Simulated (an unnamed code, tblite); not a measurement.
Cost and result up the ladder for the cluster Ge₃C₂ (5 atoms). The state is a singlet with charge 0. Geometry: PBE-D4/def2-SVP.

```xyz
5

Ge   -1.122   -1.963    0.803
Ge    1.121    2.054   -0.757
Ge    0.387   -0.789   -1.021
C     0.125    0.904    0.259
C    -0.511   -0.205    0.716
```

The unnamed code on 4 threads of Intel Xeon on a shared host; xTB runs through tblite. Times are rough, summed over both states, and most runs start from the orbitals of an earlier one. PBE0-D4/def2-TZVP serves as the yardstick here, not as an exact answer. The other state is a quintet at its own geometry, which has other bonds, so the gap mixes isomer and spin.

The xTB rows come from tblite. The structure comes from a short search, and lower isomers may exist.

Run but left out: HF/STO-3G (singlet: restricted singlet, unstable in another Hartree–Fock run and untested here); HF/def2-TZVP (singlet: restricted singlet, unstable towards broken spin symmetry); MP2/def2-TZVP (quintet: ⟨S²⟩ 6.18, where a pure state has 6.00).

xTB has no spin-polarisation term.

| level | functions | quintet − singlet (eV) | difference from PBE0-D4/def2-TZVP (eV) |
| --- | --- | --- | --- |
| B97M-V/def2-TZVP | 206 | 2.23 | -0.03 |
| r2SCANh-D4/def2-TZVP (with forces) | 206 | 2.15 | -0.11 |
| GFN1-xTB | 35 | 2.71 | 0.45 |
| PBE0-D4/def2-TZVP | 206 | 2.26 | 0.00 |
| GFN2-xTB | 35 | 2.71 | 0.45 |
| PBE-D4/def2-TZVP | 206 | 2.26 | 0.00 |
| r2SCAN-D4/def2-TZVP (with forces) | 206 | 2.15 | -0.11 |

Problem. Estimate how long each takes.

Solution. PBE-D4/def2-TZVP 7.6 s; r2SCAN-D4/def2-TZVP (with forces) 15 s; B97M-V/def2-TZVP 19 s; PBE0-D4/def2-TZVP 19 s; r2SCANh-D4/def2-TZVP (with forces) 22 s. On shared hardware such times vary by a factor of up to 3.
